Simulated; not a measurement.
Reactions of `[F][Al]([SiH3])[SH]`.

Program: an electronic-structure code. Geometries: PBE0-D4/def2-TZVP. ΔE: electronic, gas phase. CCSD(T)/CBS is the MP2 limit (def2-TZVPP, def2-QZVPP) plus CCSD(T) − MP2 in def2-TZVPP, frozen cores. This one scheme is used for every species. For Ga outer-core shells are correlated without core-valence functions, which leaves a few kJ/mol of doubt a bond. Scalar relativity is left out up to krypton. Each species was taken in one conformer, which may not be the lowest.

Question: Order these by ΔE at CCSD(T)/CBS, lowest first. (Estimate.)
A. `[F][Al]([SiH3])[SH]` + `CCCCCCCO` → `[OH][Al]([F])[SiH3]` + `CCCCCCCS`
B. `[F][Al]([SiH3])[SH]` + `C=C[Si](O)(O)[SiH3]` → `[OH][Al]([F])[SH]` + `C=C[Si](O)([SiH3])[SiH3]`
C. `[F][Al]([SiH3])[SH]` + `[OH][Al]([OH])[F]` → `[OH][Al]([F])[O][SiH3]` + `[F][AlH][SH]`
D. `[F][Al]([SiH3])[SH]` + `CB(N)[SiH3]` → `CB(N)[SiH2][SiH3]` + `[F][AlH][SH]`
E. `[F][Al]([SiH3])[SH]` + `OB(F)F` → `FB(F)O[SiH3]` + `[F][AlH][SH]`
F. `[F][Al]([SiH3])[SH]` + `CCB(F)Cl` → `[F][Al]([SiH3])[Cl]` + `CCB(F)S`
G. `[F][Al]([SiH3])[SH]` + `CCNN` → `[NH2][Al]([F])[SH]` + `CCN[SiH3]`
H. `[F][Al]([SiH3])[SH]` + `[F][Ga]([F])[SH]` → `[F][Al]([SH])[SH]` + `[F][Ga]([F])[SiH3]`

Answer: G (-3.00 eV), C (-1.01 eV), E (-0.80 eV), A (-0.66 eV), H (-0.54 eV), F (-0.30 eV), B (-0.11 eV), D (+0.01 eV).

Largest T1 diagnostic: 0.015, for `[F][Ga]([F])[SiH3]`.

Wall-clock times of runs on species here (5 to 24 atoms): PBE0-D4/def2-TZVPP single point (23 runs), 0.75 to 10 s each on 2 to 4 threads, plus one NVIDIA H100 GPU for 4 of the runs; CCSD(T)/def2-QZVPP single point (2 runs), 68 s to 4.3 min each on 2 to 4 threads. They ran on various AMD EPYC, Arm Neoverse and Intel Xeon processors (where recorded). Some hosts and some GPUs were shared with other jobs. The program was a development build.
